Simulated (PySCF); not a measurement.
A side-by-side comparison of computed properties.

First species: C₅H₉ClSSi.
Structure used (GFN2-xTB), in Å, numbered top down from 1:
```xyz
17
C5H9ClSSi angstrom
Cl    -1.2686    3.0681   -0.3985
Si    -1.5228    1.2577    0.4329
S     -2.8742   -0.0911   -0.5622
C     -1.3257   -1.0853   -0.6134
C     -0.2843   -0.1124   -0.0519
C      0.7133   -0.6392    0.9959
C      1.8444    0.0842    0.2552
C      0.9124    0.2617   -0.9494
H     -1.7944    1.3864    1.8563
H     -1.1339   -1.3969   -1.6384
H     -1.4610   -1.9663    0.0115
H      0.5382   -0.3434    2.0290
H      0.8130   -1.7233    0.9519
H      2.7531   -0.4884    0.0833
H      2.1040    1.0327    0.7207
H      1.0867   -0.4822   -1.7265
H      0.8927    1.2497   -1.4063
```

Second species: CH11NSi3.
Cartesian coordinates in Å at the GFN2-xTB level; atoms count from 1:
```
atom  x, y, z in Å
Si1    2.1575    0.0606    0.2416
N2     0.7776    0.9663   -0.2209
C3    -0.6213    0.5756   -0.0878
Si4   -1.0178   -0.2500    1.5849
Si5   -1.2028   -0.4575   -1.5926
H6     2.1123   -0.1100    1.6947
H7     3.2693    0.9113   -0.1844
H8     2.2934   -1.2680   -0.3808
H9     0.9058    1.5546   -1.0322
H10   -1.2081    1.5076   -0.0987
H11   -2.4787   -0.3619    1.6567
H12   -0.4258   -1.5862    1.6610
H13   -0.5462    0.5791    2.6947
H14   -0.9146    0.3058   -2.8135
H15   -2.6418   -0.6987   -1.4965
H16   -0.4664   -1.7197   -1.6376
```

Levels: CAM-B3LYP/def2-SVPD for dipole moment, HOMO energy, LUMO energy, HOMO–LUMO gap, static isotropic polarisability and electronic spatial extent ⟨r²⟩ about the centre of nuclear charge; TDDFT CAM-B3LYP/def2-SVPD for lowest singlet excitation; TDA CAM-B3LYP/def2-SVPD for lowest triplet excitation (Tamm–Dancoff); GFN2-xTB for rotational constant A and rotational constant C. Geometries: GFN2-xTB. All species are isolated and taken at one optimised geometry, non-relativistic unless stated; the electronic structure was computed with PySCF and density fitting.

Dipoles, sizes and rotational constants follow the conformer. The torsions of the flexible species, by atom-mapped SMILES:
- `[SiH3:1][NH:2][CH:3]([SiH3:4])[SiH3:5]`: Si1–N2–C3–Si4 43°

Values for the first species:

```
Dipole moment                                                     : 2.53 D
HOMO energy                                                       : -8.23 eV
LUMO energy                                                       : 0.70 eV
HOMO–LUMO gap                                                     : 8.93 eV
Lowest singlet excitation                                         : 5.49 eV
Lowest triplet excitation (Tamm–Dancoff)                          : 5.07 eV
Static isotropic polarisability                                   : 109.9 au
Electronic spatial extent ⟨r²⟩ about the centre of nuclear charge : 1583 bohr²
Rotational constant A                                             : 1.497 GHz
Rotational constant C                                             : 0.753 GHz
```

Problem. Estimate the same properties for the second species, and the change in each.

Solution. 
```
                                                         property       first      second  second less first
                                                    dipole moment      2.53 D      0.89 D            -1.64 D
                                                      HOMO energy    -8.23 eV    -7.90 eV           +0.33 eV
                                                      LUMO energy     0.70 eV     0.76 eV           +0.06 eV
                                                    HOMO–LUMO gap     8.93 eV     8.66 eV           -0.27 eV
                                        lowest singlet excitation     5.49 eV     5.39 eV           -0.10 eV
                         lowest triplet excitation (Tamm–Dancoff)     5.07 eV     5.12 eV           +0.05 eV
                                  static isotropic polarisability    109.9 au    100.5 au            -9.4 au
electronic spatial extent ⟨r²⟩ about the centre of nuclear charge  1583 bohr²  1101 bohr²         -482 bohr²
                                            rotational constant A   1.497 GHz   2.531 GHz         +1.034 GHz
                                            rotational constant C   0.753 GHz   1.176 GHz         +0.423 GHz
```

On the first: The vertical singlet–triplet gap S1 − T1 is 0.42 eV (TDDFT singlet less Tamm–Dancoff triplet). The dipole matches unit charges of opposite sign 0.53 Å apart (1 e·Å = 4.8032 D).

On the second: S1 lies 3.27 eV below the HOMO–LUMO gap; its leading configuration is HOMO→LUMO, weight 0.91.

Of two timed runs behind this (TDDFT CAM-B3LYP/def2-SVPD; inputs of 16 to 17 atoms), the shorter took 35 s of wall time and the longer 2.2 min, on one thread of Arm Neoverse N1 or Arm Neoverse V2. The hosts were shared with other jobs, which can slow a run.
